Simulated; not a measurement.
Values are calculated unless marked as measured or tabulated.
Problem. All-electron atom: Th11+ in [Xe] 4f14 5d(3/2: 4, 5/2: 5) 6s2 (not the ground configuration). Code: a radial shooting solver on a logarithmic mesh with Libxc functionals. Model: Dirac Kohn-Sham, BLYP, spin-unpolarised, spherical densities, finite nucleus; Fermi nuclear charge, rms radius 5.7848 fm. Some entries of the table are withheld. Estimate them.

| orbital | occ. | eigenvalue (eV) | <1/r> (bohr^-1) | <r^2> (bohr^2) |
|---|---|---|---|---|
| 1s1/2 | 2 | -109834.8 | 117.8 | 0.0002787 |
| 2s1/2 | 2 | -20477.29 | 29.66 | 0.004120 |
| 2p1/2 | 2 | -19756.46 | 29.64 | 0.002849 |
| 2p3/2 | 4 | -16322.80 | 22.22 | 0.004016 |
| 3s1/2 | 2 | -5249.548 | 10.82 | 0.02664 |
| 3p1/2 | 2 | -4917.861 | 10.73 | 0.02396 |
| 3p3/2 | 4 | -4131.354 | 8.777 | 0.03012 |
| 3d3/2 | 4 | -3594.719 | 8.680 | 0.02267 |
| 3d5/2 | 6 | -3433.250 | 8.276 | 0.02431 |
| 4s1/2 | 2 | -1436.405 | 4.634 | 0.1242 |
| 4p1/2 | 2 | -1287.198 | 4.527 | 0.1242 |
| 4p3/2 | 4 | -1084.226 | 3.853 | 0.1522 |
| 4d3/2 | 4 | -843.3908 | 3.672 | 0.1526 |
| 4d5/2 | 6 | -805.7999 | 3.530 | 0.1617 |
| 4f5/2 | 6 | -489.8597 | 3.255 | (1) |
| 4f7/2 | 8 | -480.2522 | 3.202 | (2) |
| 5s1/2 | 2 | -434.3927 | 2.053 | 0.5367 |
| 5p1/2 | 2 | -376.9412 | 1.946 | 0.5835 |
| 5p3/2 | 4 | -329.0916 | 1.705 | 0.7090 |
| 5d3/2 | 4 | -243.3962 | 1.502 | 0.8803 |
| 5d5/2 | 5 | -235.9893 | 1.454 | 0.9279 |
| 6s1/2 | 2 | -179.6257 | 0.9821 | (3) |

Solution. 
(1) 4f5/2 <r^2> (bohr^2): 0.1578
(2) 4f7/2 <r^2> (bohr^2): 0.1624
(3) 6s1/2 <r^2> (bohr^2): 2.103

Timing: the calculation behind this took 0.26 s on one thread (processor not recorded).
